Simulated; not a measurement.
Results of a calculation; reference values are marked as such.
Correlation energies from several functionals, in hartree. Species: O+ [He] 2s2 2p3; B4+ 1s1. Level of theory: non-relativistic Kohn-Sham, PBE, spin-polarised, spherical densities, point nucleus (a radial shooting solver on a logarithmic mesh with Libxc functionals). Every spin shell is full or empty, so the densities are truly spherical. Functionals are evaluated on that one density, not self-consistently.

functional	O+	B4+
PW92	-0.45912	-0.040547
VWN5	-0.46177	-0.040476
PZ	-0.45207	-0.040752
Wigner	-0.27352	0
PBE	-0.18793	-0.0061881
PBEsol	-0.22637	-0.0086896
AM05	-0.40993	-0.035391
OP (B88)	-0.20869	0
TPSS	-0.19315	0
SCAN	-0.18931	0
B95	-0.20779	0

Time and hardware: of two timed runs behind this, the shorter needed 0.1 s of wall time and the longer 0.15 s, on one thread (processor not recorded).
